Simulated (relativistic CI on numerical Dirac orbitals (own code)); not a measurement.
# Slater and spin-orbit integrals, Mc⁷³⁺

Method of calculation: Dirac-Coulomb-Breit CI, KLI orbitals optimised for each configuration, model QED (radiative potential, 1s self-energy scaled to tabulated hydrogen-like ionisation energies up to Z = 110 and extrapolated), unscaled Slater integrals (own radial code, finite nucleus).

Slater integrals F^k, G^k are unscaled and averaged over j, outside the closed core [Ar] 3d10; ζ comes from projecting the Hamiltonian with its Breit term on Σ l·s of the shell.

- 4s2 4p6 4d6: F^2(4d,4d) = 434110, F^4(4d,4d) = 295470, ζ(4d) = 572800 cm⁻¹; <r>(4d) = 0.2275, <r^2>(4d) = 0.05943 (bohr units).
- 4s2 4p6 4d5 4f: F^2(4d,4d) = 433930, F^4(4d,4d) = 295350, ζ(4d) = 572380, F^2(4d,4f) = 440590, F^4(4d,4f) = 284540, G^1(4d,4f) = 414880, G^3(4d,4f) = 296380, G^5(4d,4f) = 220960, ζ(4f) = 130710 cm⁻¹; <r>(4d) = 0.2276, <r^2>(4d) = 0.05949, <r>(4f) = 0.2074, <r^2>(4f) = 0.04843 (bohr units).
- 4s2 4p5 4d7: ζ(4p) = 5.6567e+06, F^2(4d,4d) = 434090, F^4(4d,4d) = 295460, F^2(4p,4d) = 433350, G^1(4p,4d) = 525940, G^3(4p,4d) = 336760, ζ(4d) = 572170 cm⁻¹; <r>(4p) = 0.2234, <r^2>(4p) = 0.05717, <r>(4d) = 0.2275, <r^2>(4d) = 0.05943 (bohr units).

Question: Give the Racah parameters of the d shell in 4s2 4p6 4d6.

Answer: B = F²/49 − 5F⁴/441 = 5509 cm⁻¹ and C = 35F⁴/441 = 23450 cm⁻¹.

Averages of the first 10 configurations, taken without configuration mixing, which lowers the lowest level and can move excited configurations by several eV; other configurations of the list can lie among them:

```json
{"Configuration": "4s2 4p6 4d6", "Parity": "even", "States": "210", "Average energy above the lowest level (eV)": "291.5"}
{"Configuration": "4s2 4p6 4d5 4f", "Parity": "odd", "States": "3528", "Average energy above the lowest level (eV)": "788.3"}
{"Configuration": "4s2 4p5 4d7", "Parity": "odd", "States": "720", "Average energy above the lowest level (eV)": "1107.0"}
{"Configuration": "4s2 4p4 4d8", "Parity": "even", "States": "675", "Average energy above the lowest level (eV)": "1928.5"}
{"Configuration": "4s 4p6 4d7", "Parity": "even", "States": "240", "Average energy above the lowest level (eV)": "2057.4"}
{"Configuration": "4s 4p6 4d6 4f", "Parity": "odd", "States": "5880", "Average energy above the lowest level (eV)": "2549.7"}
{"Configuration": "4s2 4p6 4d5 5s", "Parity": "even", "States": "504", "Average energy above the lowest level (eV)": "1751.1"}
{"Configuration": "4p6 4d8", "Parity": "even", "States": "45", "Average energy above the lowest level (eV)": "3832.7"}
{"Configuration": "4s2 4p6 4d5 5p", "Parity": "odd", "States": "1512", "Average energy above the lowest level (eV)": "2174.7"}
{"Configuration": "4s2 4p6 4d4 5s2", "Parity": "even", "States": "210", "Average energy above the lowest level (eV)": "3225.0"}
```

Cost: the calculation behind this took 2.1 s (wall time) on one thread (processor not recorded).
